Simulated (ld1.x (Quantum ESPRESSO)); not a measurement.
Building the PAW potential for Bi (Z = 83) (LDA (PZ), scalar-relativistic).

Bi (Z = 83), PAW, made with ld1.x (Quantum ESPRESSO) 7.5 (LDA (PZ), scalar-relativistic). Core [Kr] 4d10 4f14, reference 5s2 5p6 5d10 6s2 6p2 (charge +1). Waves: 5s (bound): rcut 1.05, rcutus 1.40 bohr; 6s (bound): rcut 1.05, rcutus 1.40 bohr; 5p (bound): rcut 1.20, rcutus 1.40 bohr; 6p (bound): rcut 1.20, rcutus 1.40 bohr; 5d (bound): rc 0.55 bohr; 5d channel at -0.9 Ry: rc 0.55 bohr. Local part: all-electron potential smoothed inside 0.55 bohr (lloc = -2). Core correction: Bessel-smoothed model core inside 0.45 bohr. Augmentation charge: BESSEL, radius 0.45 bohr.

All-electron outer shells of the reference configuration (LDA (PZ), scalar-relativistic, ld1.x):

```csv
shell,level (eV),outermost node (bohr),outermost maximum (bohr)
5s,-166.22,0.44,0.77
4f,-161.16,–,0.34
5p,-104.15,0.48,0.86
5d,-35.34,0.51,1.03
6s,-22.45,0.98,1.86
6p,-11.72,1.14,2.35
```

Problem. Does the generator finish with these settings?

Solution. No. ld1.x (Quantum ESPRESSO) 7.5 stopped with "invmat: error in DGETRF": a PAW channel has rcut = rcutus, so it is not pseudised and its block of the matrix B = ⟨φ|χ⟩ is zero.

Timing: the calculation behind this lasted 0.09 s of wall time on one thread (processor not recorded).
